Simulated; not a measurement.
Starting geometry of a relaxation: [W(O)2Cl2]+ (intended: bonds W1–O2, W1–O3, W1–Cl4, W1–Cl5), bond W1-Cl5 stretched by 0.9 A.

```xyz
5

W      0.2800     0.0863     0.0497
O      1.4879    -0.4813    -0.9633
O      0.7741     0.3433     1.6299
Cl    -0.4890     1.9532    -0.7557
Cl    -2.0530    -1.9016     0.0395
```
Charge +1, spin multiplicity 2.

Does this structure survive relaxation with PBE0/def2-TZVP with def2 ECPs, unrestricted, and what comes out?

After 10 energy evaluations the energy has fallen by 40.5 kcal/mol and the intended bonds are there. The end point (C2v): first-order saddle, 204i cm⁻¹. The lowest imaginary mode moves mainly O2, O3. The symmetry of the start probably held the run here.
Followed downhill from there, the structure relaxes by a further 0.04 kcal/mol and keeps the same bonds, but the two W–O lengths become unequal (1.70 and 1.78 Å, against 1.74 Å for both at the saddle). The end point (Cs): minimum.

Final geometry:
Bonds (Å): W1–O2 1.778, W1–O3 1.702, W1–Cl4 2.190, W1–Cl5 2.190; angles (°): O2–W1–O3 98.3, O2–W1–Cl4 111.1, O2–W1–Cl5 111.1, O3–W1–Cl4 110.3, O3–W1–Cl5 110.3, Cl4–W1–Cl5 114.5.

At the end point <S²> = 0.80. Spin–orbit coupling is left out, which matters for heavy atoms. The multiplicity was held at 2; other spin states were not compared, and one may lie lower. Bonds are judged by distance (1.2 times the sum of covalent radii, 1.32 for bridging hydrogen, 1.5 where pieces are held stiffly; atoms across a flat four-ring of two O, N, S or halogen bridges, and doubly bridged s-block atoms, are not joined).
